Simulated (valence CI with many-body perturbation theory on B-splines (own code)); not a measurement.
From CI to CI+MBPT in Ds VI

Calculated by configuration interaction combined with many-body perturbation theory (CI+MBPT): five valence electrons over a frozen Dirac-Fock core [Rn] 5f14, radial functions for each j: 7 s, 7 p, 8 d, 6 f, 4 g, 1 h, with the one-electron correlation potential Σ1, the two-electron term Σ2, the three-electron term Σ3, Breit, model QED; selected CI, second order for the rest, scaled by the run's own slope (own B-spline code, finite nucleus).

No measured levels were compared; by estimate terms of the open shell hold to 2 to 4 % of their energy, and close levels can change places; different configurations can be misplaced against each other by 1,000 to 8,000 cm⁻¹. Core correlation moves these levels by up to 12000 cm⁻¹, and in measured spectra 5 to 20 % of such shifts remained as error; rates that hang on mixing are uncertain with them. Among the levels kept, up to 1000 cm⁻¹ of a level comes from second order outside the variational space, and about a tenth of that is noise between levels of different J, which matters for small intervals. Only levels of the ground parity were solved; by the run's estimate the other parity begins above the list, which can be wrong where configurations are misplaced.

Each rung adds one term. CI alone is the Dirac-Coulomb CI over the frozen core; QED comes last and gives the full result, which names the levels. Energies are above (6d3/2^4 6d5/2) J=5/2 on the same rung, in cm⁻¹. A blank means that the level has no clear partner on that rung.

Levels are named by their leading jj configuration (3d3/2^4 stands for four electrons in 3d with j = 3/2), which in mixed levels can hold well under half, so a name can repeat and another be missing. Letters in brackets count levels of one name in rising energy.

| Level | CI alone | + Σ1 | + Σ2 | + Σ3 | + Breit | Full |
| --- | --- | --- | --- | --- | --- | --- |
| (6d3/2^3 6d5/2^2) J=5/2 [a] | 14826 | 16376 | 16669 | 16704 | 16515 | 16563 |
| (6d3/2^4 7s) J=1/2 | 16484 | 16593 | 21319 | 21981 | 22378 | 22901 |
| (6d3/2^3 6d5/2^2) J=3/2 [a] | 22754 | 24617 | 25973 | 26070 | 25908 | 26014 |
| (6d3/2^3 6d5/2^2) J=7/2 [a] | 24384 | 26245 | 26694 | 26693 | 26467 | 26526 |
| (6d3/2^3 6d5/2^2) J=11/2 | 27509 | 29466 | 29970 | 29852 | 29613 | 29659 |
| (6d3/2^3 6d5/2^2) J=5/2 [b] | 27950 | 30140 | 31071 | 31141 | 30896 | 31000 |
| (6d3/2^3 6d5/2^2) J=9/2 | 29308 | 31397 | 31868 | 31812 | 31567 | 31627 |
| (6d3/2^3 6d5/2^2) J=1/2 | 31281 | 33472 | 35966 | 36139 | 36104 | 36402 |
| (6d3/2^3 6d5/2^2) J=7/2 [b] | 33916 | 36052 | 37344 | 37301 | 37075 | 37177 |
| (6d3/2^2 6d5/2^3) J=5/2 [a] | 36792 | 40312 | 42020 | 42162 | 41751 | 41896 |
| (6d3/2^3 6d5/2 7s) J=3/2 [a] | 32879 | 34887 | 40314 | 41047 | 41297 | 42005 |
| (6d3/2^3 6d5/2^2) J=3/2 [b] | 37662 | 40341 | 42840 | 43033 | 42807 | 42987 |
| (6d3/2^2 6d5/2^3) J=7/2 [a] | 41765 | 44894 | 47211 | 47305 | 46893 | 47063 |
| (6d3/2^2 6d5/2^3) J=1/2 [a] | 42190 | 45446 | 48482 | 48599 | 48280 | 48520 |
| (6d3/2^2 6d5/2^3) J=9/2 [a] | 41869 | 44698 | 48603 | 48818 | 48519 | 48787 |
| (6d3/2^3 6d5/2 7s) J=5/2 [a] | 40112 | 42799 | 48503 | 49196 | 49360 | 50066 |
| (6d3/2^2 6d5/2^3) J=11/2 | 45940 | 49949 | 51026 | 50925 | 50432 | 50543 |
| (6d3/2^2 6d5/2^3) J=3/2 [a] | 46268 | 50247 | 52891 | 53005 | 52599 | 52822 |
| (6d3/2^2 6d5/2^3) J=5/2 [b] | 47212 | 51261 | 53433 | 53573 | 53155 | 53393 |
| (6d3/2^3 6d5/2 7s) J=7/2 | 45785 | 49220 | 53904 | 54404 | 54414 | 55006 |
| (6d3/2^2 6d5/2^3) J=13/2 | 51200 | 55370 | 56512 | 56339 | 55814 | 55921 |
| (6d3/2^3 6d5/2 7s) J=1/2 | 48496 | 51260 | 56400 | 56624 | 56728 | 57269 |
| (6d3/2^3 6d5/2 7s) J=9/2 | 49803 | 53420 | 57136 | 57430 | 57330 | 57823 |
| (6d3/2^2 6d5/2^3) J=7/2 [b] | 50427 | 53402 | 57772 | 58083 | 57876 | 58300 |
| (6d3/2^2 6d5/2^3) J=5/2 [c] | 53000 | 57155 | 60136 | 60331 | 59920 | 60179 |
| (6d3/2^2 6d5/2^3) J=9/2 [b] | 55207 | 59286 | 61647 | 61571 | 61191 | 61458 |
| (6d3/2^3 6d5/2 7s) J=3/2 [b] | 53653 | 56202 | 61271 | 61480 | 61415 | 61828 |
| (6d3/2^2 6d5/2^3) J=7/2 [c] | 54886 |  | 62317 | 62466 | 62241 | 62616 |
| (6d3/2^2 6d5/2^3) J=1/2 [b] | 59974 | 64164 | 67113 | 67254 | 66918 | 67217 |
| (6d3/2^2 6d5/2^3) J=7/2 [d] | 59694 | 63863 | 67774 | 68035 | 67875 | 68400 |
| (6d3/2^2 6d5/2^3) J=3/2 [b] | 61626 | 65682 | 68792 | 68759 | 68598 | 69014 |

Q: How does the ionisation energy move along the ladder, and which term matters most?

A: CI alone 63.914, + Σ1 65.147, + Σ2 66.014, + Σ3 65.987, + Breit 66.008, + QED 66.015 eV. The largest step is Σ1, 1.233 eV. NIST lists 65 ± 2 eV (theoretical).

Time and hardware: the calculation behind this took 12 min of wall time on one thread of Intel Xeon at 2.3 GHz. The host was shared with other jobs, which can slow a run.
